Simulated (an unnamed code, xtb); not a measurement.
**Two isomers of C4H5F3S**

Structure I is `FC(F)(F)C[C@@H]1CS1`, a singlet and structure II is `CC(=S)CC(F)(F)F`, a singlet. Both are isolated molecules in the gas phase, relaxed with r2SCAN-D4/def2-SVP; the shapes shown needn't be the lowest conformers.

I (Å):

```xyz
13

C    -0.0161    1.3313    0.7259
C    -0.1606   -0.0727    0.1895
C    -0.6321   -0.0811   -1.2454
C    -2.0781    0.0485   -1.5446
F     0.8538    2.0529   -0.0062
F    -1.1901    1.9922    0.7102
F     0.4273    1.3281    1.9927
S    -1.3981   -1.6082   -1.8744
H    -0.8723   -0.6135    0.8322
H     0.8198   -0.5644    0.2862
H     0.0601    0.3959   -1.9512
H    -2.7703    0.1177   -0.6973
H    -2.3778    0.6236   -2.4276
```

II (Å):

```yaml
atoms:
  - { symbol: C, position_ang: [-0.9794, 1.0460, -0.1420] }
  - { symbol: C, position_ang: [0.4153, 1.4501, 0.2210] }
  - { symbol: C, position_ang: [1.5213, 0.4712, -0.1130] }
  - { symbol: C, position_ang: [1.4951, -0.0789, -1.5232] }
  - { symbol: F, position_ang: [1.3940, 0.9032, -2.4352] }
  - { symbol: F, position_ang: [0.4617, -0.9204, -1.7285] }
  - { symbol: F, position_ang: [2.6193, -0.7636, -1.7826] }
  - { symbol: S, position_ang: [0.7617, 2.8549, 0.9763] }
  - { symbol: H, position_ang: [-1.7125, 1.7331, 0.2969] }
  - { symbol: H, position_ang: [-1.0935, 1.0565, -1.2406] }
  - { symbol: H, position_ang: [-1.1874, 0.0086, 0.1703] }
  - { symbol: H, position_ang: [1.4550, -0.3984, 0.5658] }
  - { symbol: H, position_ang: [2.4987, 0.9470, 0.0439] }
```

Problem. Estimate which is lower in electronic energy at CCSD(T)/def2-SVP + ΔMP2/def2-TZVPP, and by roughly how much.

Solution. Too close to call at this level: CCSD(T)/def2-SVP + ΔMP2/def2-TZVPP gives E(II) − E(I) = +0.26 kcal/mol.

Level by level:

| level | geometry | E(II) − E(I) (kcal/mol) | departure from the last row (kcal/mol) | job, with rough time for the two |
| --- | --- | --- | --- | --- |
| GFN2-xTB | GFN2-xTB | +2.40 | +2.14 | optimisation |
| HF/STO-3G | GFN2-xTB | +11.28 | +11.02 | single point, 0.42 s |
| r2SCAN-D4/def2-SVP//GFN2-xTB | GFN2-xTB | −1.05 | −1.31 | single point, 3.6 s |
| r2SCAN-D4/def2-SVP | r2SCAN-D4/def2-SVP | −1.02 | −1.28 | optimisation, 32 s |
| HF/def2-SVP | r2SCAN-D4/def2-SVP | −1.60 | −1.86 | part of the CCSD(T) run |
| MP2/def2-SVP | r2SCAN-D4/def2-SVP | −1.58 | −1.85 | part of the CCSD(T) run |
| CCSD(T)/def2-SVP | r2SCAN-D4/def2-SVP | −3.49 | −3.76 | single point |
| CCSD(T)/def2-SVP + ΔMP2/def2-TZVPP | r2SCAN-D4/def2-SVP | +0.26 |  | single point, 89 s |

As drawn, II has 1 C=S in place of 2 C–S. Structure I has a 3-membered ring, II no ring.

The largest departure from CCSD(T)/def2-SVP + ΔMP2/def2-TZVPP is that of HF/STO-3G, 11.02 kcal/mol. The last row adds to CCSD(T) the change of the MP2 difference between the two basis sets, here +3.76 kcal/mol, a large step that makes the value less sure.

With thermal terms from frequencies at re-optimised GFN2-xTB minima (ideal gas, soft modes damped towards free rotors, one conformer each, 298.15 K, 1 atm): on the last row, ΔE + ΔZPE = −0.31, ΔH = +0.10, ΔG = −0.63 kcal/mol.

The correlated steps freeze 12 core orbitals. Mirror images aren't counted in ΔG. Programs: unnamed code, xtb 6.7.1; the last row on 4 threads of Arm Neoverse V1 on a shared host.

Wall-clock times with 13 atoms in the input: unnamed code (10 runs), 0.2 to 36 s each. They ran on 4 threads of Arm Neoverse V1. The times give a sense of scale. The machines were shared with other jobs. The unnamed code was a development build.
